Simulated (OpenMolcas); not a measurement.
Pa4+ among 6 point charges of -1.5 e arranged as an octahedron (Oh), 2.7 Å from the ion.
```
   2.7000    0.0000    0.0000  -1.50
   0.0000    2.7000    0.0000  -1.50
  -2.7000    0.0000    0.0000  -1.50
   0.0000   -2.7000    0.0000  -1.50
   0.0000    0.0000    2.7000  -1.50
   0.0000    0.0000   -2.7000  -1.50
```

- Program: OpenMolcas 26.06
- Method: SS-CASPT2, IPEA 0.25 Eh, imaginary shift 0.1 Eh (closed shells correlated: 6s 6p)
- Basis: ANO-RCC-VDZP [8s7p5d3f1g]
- Scalar Hamiltonian: DKH2, point nucleus
- Active space: 1 electron in 7 orbitals (5f)
- State averaging: 2S+1 = 2 odd, 7 roots
- Spin-orbit coupling: state interaction with AMFI integrals over the reference wave functions

**Question.** What is the spin-free ground state (labels of O, the rotations of Oh)?

**Answer.** 2A2, 1-fold in its orbital part, 100 % from free-ion F terms; it has the highest spin that f1 allows.

**Question.** Where is the first state of the same spin?

**Answer.** 2T2 at 526 cm-1 above the ground state.

**Question.** What are the lowest two levels with spin-orbit coupling?

**Answer.** A 2-fold level Γ7 with g = 1.37, 1.37, 1.37, then a 4-fold level Γ8 790 cm-1 above it. Their leading multiplicities are 2 (100 %) and 2 (100 %).

**Question.** What is χT at 300 K, and how does it compare with the textbook value?

**Answer.** Hund's rules give f1 the level 2F5/2 with g = 0.857, so an isolated free-ion multiplet has χT = g² J(J+1) / 8 = 0.804 cm3 K/mol. The computed 0.492 at 300 K differs by -39 %, through the field's splitting, the mixing of terms and any other multiplet in reach.

Roots that are degenerate in the reference are averaged as groups; the widest CASPT2 spread within a group is 120 cm-1 (the 3-fold group of multiplicity 2 near 1500 cm-1 above the lowest state of its run). Shifts and gaps below about the spread of the groups concerned are not significant. This is an electrostatic model: the charges have no orbitals. No measured value stands beside these numbers.

The OpenMolcas run behind this took 1.8 s of wall time on one thread of Arm Neoverse V1. Command: `OMP_NUM_THREADS=1 MOLCAS_MEM=2252 MOLCAS_PROJECT=a pymolcas a.inp > a.log`. The host was shared with other jobs.
